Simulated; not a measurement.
A set of 12 reactions (ligand exchange), with CCSD(T)/CBS values in kJ/mol:

```
                                                                        reaction      ΔE
                         `[Cl][In]([Cl])[Cl]` + HBr → `[Cl][In]([Cl])[Br]` + HCl   -22.0
                       `N[SiH](F)Cl` + `S[SiH2]Cl` → `F[SiH](Cl)S[SiH2]Cl` + NH₃     7.6
                `O/[C]([GaH2])=N/[SiH3]` + H₂Se → `[GaH2][SeH]` + `O/C=N/[SiH3]`  -113.6
                                             `BCC=N` + `C#CS` → `BSC#C` + `CC=N`   -59.0
           `[BH2][SnH2][CH3]` + `C=C([SiH3])S` → `BSC(=C)[SiH3]` + `[CH3][SnH3]`  -120.3
`C=C[Si](O)(O)O[SiH3]` + `C[SiH2][TeH]` → `C[SiH2][Te][SiH3]` + `C=C[Si](O)(O)O`    37.0
            `[F][Hf]([F])([F])[SeH]` + `CNC` → `C[N](C)[Hf]([F])([F])[F]` + H₂Se    26.4
                                       `BNC` + `N=C(F)S` → `B/N=C(/F)S` + CH₃NH₂    46.4
              `[AlH2][B]([SiH3])[SiH3]` + CH₃SH → `C[S][AlH2]` + `[SiH3]B[SiH3]`  -113.2
        `[NH2][Ti]([OH])([F])[Cl]` + `C[SeH]` → `C[Se][Ti]([OH])([F])[Cl]` + NH₃   -36.2
          `O[SiH]([SiH3])[O][AlH2]` + CH₃NH₂ → `C[NH][AlH2]` + `O[SiH](O)[SiH3]`    64.6
                                           `CBP` + `O[AsH2]` → `PO[AsH2]` + `BC`    47.8
```

Calculated with an electronic-structure code (gas phase, PBE0-D4/def2-TZVP geometries, no zero-point term in ΔE). CCSD(T)/CBS adds triple-zeta CCSD(T) − MP2 to the extrapolated MP2 energy (def2 sets, frozen cores). This one scheme is used for every species. Double bonds are as drawn, so ΔE can hold a change between cis and trans. DFT in def2-TZVPP. B3LYP here is the variant with VWN-RPA as its local correlation; programs differ in this. Elements past krypton have def2 core potentials. For As, Br, Ga, Hf, In, Se, Sn, Te, Ti outer-core shells are correlated without core-valence functions, which leaves a few kJ/mol of doubt a bond. Scalar relativity is left out up to krypton. Each species was taken in one conformer, which may not be the lowest.

(1) Give the mean, mean absolute and largest difference (level minus CCSD(T)/CBS, kJ/mol) for: PBE-D4, PBE0-D4, B3LYP-D4, ωB97M-V, B2PLYP, r2SCAN, PBE0, B3LYP, CCSD/def2-TZVPP, HF/def2-QZVPP, SCS-MP2/def2-QZVPP, HF/CBS(def2), MP2/CBS(def2), CCSD/CBS(def2). (Best estimate.)

The largest T1 diagnostic in the set is 0.024, for `[NH2][Ti]([OH])([F])[Cl]` (customary mark 0.02).

CCSD(T)/CBS is a level of theory with its own doubt, and the functionals carry their triple-zeta basis error, so these figures describe this set and don't rank the functionals.

## Answers

(1) The calculation gave: 
| level | mean | mean absolute | largest |
| --- | --- | --- | --- |
| PBE-D4 | -4.1 | 9.1 | -23.1 |
| PBE0-D4 | -2.3 | 6.5 | -15.0 |
| B3LYP-D4 | -0.3 | 4.3 | 10.7 |
| ωB97M-V | 0.4 | 3.1 | 11.5 |
| B2PLYP | -0.2 | 4.1 | -9.7 |
| r2SCAN | -1.9 | 5.1 | -16.5 |
| PBE0 | -1.1 | 7.0 | -13.9 |
| B3LYP | 2.0 | 7.0 | -14.0 |
| CCSD/def2-TZVPP | 3.7 | 5.1 | 13.6 |
| HF/def2-QZVPP | 10.3 | 21.5 | 64.6 |
| SCS-MP2/def2-QZVPP | -1.2 | 3.2 | -9.8 |
| HF/CBS(def2) | 10.4 | 21.6 | 64.5 |
| MP2/CBS(def2) | -5.4 | 5.4 | -18.7 |
| CCSD/CBS(def2) | 2.7 | 4.2 | 13.8 |

Wall-clock times of runs on species here (2 to 15 atoms): PBE-D4/def2-TZVPP single point (45 runs), 0.25 to 8.5 s each on 2 to 4 threads, plus one NVIDIA H100 GPU for 4 of the runs; B3LYP-D4/def2-TZVPP single point (45 runs), 0.25 to 7 s each on 2 to 4 threads, plus one NVIDIA H100 GPU for 4 of the runs; wB97M-V/def2-TZVPP single point (45 runs), 0.8 to 18 s each on 2 to 4 threads, plus one NVIDIA H100 GPU for 4 of the runs; CCSD(T)/def2-QZVPP single point (8 runs), 0.95 s to 2.2 min each on 2 to 4 threads, plus one NVIDIA H100 GPU for 2 of the runs; PBE0-D4/def2-TZVP relaxation (45 runs), 0.65 s to 3 min each on 2 to 4 threads, plus one NVIDIA H100 GPU for 5 of the runs; PBE0-D4/def2-TZVP vibrational analysis (39 runs), 1.5 s to 3.7 min each on 2 to 4 threads, plus one NVIDIA H100 GPU for 2 of the runs. They ran on various AMD EPYC, Arm Neoverse and Intel Xeon processors (where recorded). Some hosts and some GPUs were shared, and the program was a development build.
